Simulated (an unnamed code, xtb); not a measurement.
One start relaxed at several levels (xtb for GFN2-xTB, else the unnamed code in def2-TZVP; correlated levels with the program's default frozen cores; the unnamed code runs restricted): C2H6AlN, drawn as N[C][CH2][AlH2].

```xyz
10

C      0.6121     0.5343     0.3049
C      0.7283    -0.9635     0.5543
N     -0.5792    -1.5537     0.7989
Al    -0.1985     0.9104    -1.4845
H      0.0085     1.0147     1.1038
H      1.6291     0.9771     0.3146
H     -0.4529    -2.5893     0.7519
H     -0.8386    -1.3318     1.7868
H     -1.6740     1.5201    -1.5080
H      0.7652     1.4814    -2.6224
```
Charge 0, spin multiplicity 1.

MP2 started from a stationary point reached with B3LYP (VWN5)/def2-TZVP. Bonds are judged by distance (1.2 times the sum of covalent radii, 1.32 for bridging hydrogen, 1.5 where pieces are held stiffly; atoms across a flat four-ring of two O, N, S or halogen bridges, and doubly bridged s-block atoms, are not joined).

| level | first stationary point | lowering from it (kcal/mol) | final structure | point group | Al–C bonds (Å) | C–C bonds (Å) | C–N bonds (Å) | lowest mode (cm⁻¹) | rough cost (core-s, shared machine) |
|---|---|---|---|---|---|---|---|---|---|
| GFN2-xTB | minimum | 0.0 | [CH2][C](N)[AlH2] | C1 | 1.984 | 1.347 | 1.382 | 137 | - |
| PBE | minimum | 0.0 | [CH2][C](N)[AlH2] | C1 | 1.958 | 1.360 | 1.388 | 122 | 300 |
| B3LYP (VWN5) | minimum | 0.0 | [CH2][C](N)[AlH2] | C1 | 1.953 | 1.350 | 1.390 | 140 | 500 |
| MP2 | minimum | 0.0 | [CH2][C](N)[AlH2] | C1 | 1.954 | 1.354 | 1.395 | 139 | 800 (from a pre-relaxed start) |

The multiplicity was held at 1; other spin states were not compared, and one may lie lower.
GFN2-xTB: Another start of this set ends 32.0 kcal/mol lower at this level (C=C[NH][AlH2]; Cs).
PBE: Another start of this set ends 22.5 kcal/mol lower at this level ([CH2][CH][NH][AlH2]; Cs).
B3LYP (VWN5): Another start of this set ends 24.4 kcal/mol lower at this level (C=C[NH][AlH2]; Cs).
MP2: Another start of this set ends 25.0 kcal/mol lower at this level (C=C[NH][AlH2]; Cs).
